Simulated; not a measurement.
Results of a calculation; reference values are marked as such.
Q: Ionisation of neutral radium, [Rn] 7s2, to [Rn] 7s1 as the strength of local exchange is varied. Level of theory: scalar-relativistic Kohn-Sham, Slater X-alpha exchange (alpha = 2/3 is LDA exchange), no correlation, spin-unpolarised, spherical densities, point nucleus (a radial shooting solver on a logarithmic mesh with Libxc functionals).

| alpha | E(Ra) (hartree) | exchange (hartree) | IE (eV) | -e of the level emptied (eV) | <r> of it (bohr) |
|---|---|---|---|---|---|
| 0.617 | -24921.1969 | -382.8877 | 4.593 | 2.443 (7s) | 4.920 |
| 0.667 | -24952.4683 | -414.4334 | 4.820 | 2.643 (7s) | 4.833 |
| 0.822 | -25049.6587 | -512.7173 | 5.556 | 3.305 (7s) | 4.589 |
| 0.93 | -25117.6007 | -581.6388 | 6.097 | 3.800 (7s) | 4.437 |
| ? | -25055.3135 | -518.4470 | 5.600 | 3.345 (7s) | 4.576 |

Which alpha was used in the last row?

A: alpha = 0.831. NIST Atomic Spectra Database: 5.278 eV (measured). The Delta-SCF value meets it near alpha = 0.76. Spin polarisation and multiplet splitting are left out, so open shells lie too high by an amount that depends on their filling.

Beside tabulated values, note that spin-unpolarised runs miss the spin-polarisation part of the exchange energy of open shells, and scalar-relativistic runs lack spin-orbit coupling.

Run times: 10 timed runs behind this needed 0.33 to 0.4 s of wall time each (median 0.36 s), on one thread (processor not recorded).
